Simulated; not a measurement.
Removal energies from the uranium ion U9+, [Hg] 6p(1/2: 2, 3/2: 1), by Delta-SCF beside the eigenvalue of the level emptied. Method: Dirac Kohn-Sham, PBE, spin-unpolarised, spherical densities, finite nucleus; Fermi nuclear charge, rms radius of each element as measured or else 0.836 A^(1/3) + 0.57 fm; computed with a radial shooting solver on a logarithmic mesh with Libxc functionals. Sub-shells are occupied by j as written (lower j first in brackets).

| removed from | final configuration | Delta-SCF (eV) | -eigenvalue (eV) |
|---|---|---|---|
| 6p3/2 | [Hg] 6p(1/2: 2, 3/2: 0) | 130.49 | 123.46 |
| 6p1/2 | [Hg] 6p(1/2: 1, 3/2: 1) | 144.43 | 136.75 |
| 6s1/2 | [Xe] 4f14 5d10 6s1 6p(1/2: 2, 3/2: 1) | 165.76 | 157.58 |
| 5d5/2 | [Xe] 4f14 5d(3/2: 4, 5/2: 5) 6s2 6p(1/2: 2, 3/2: 1) | 228.18 | 216.44 |

Cost: 5 timed runs behind this needed 0.18 s of wall time each, on one thread (processor not recorded).
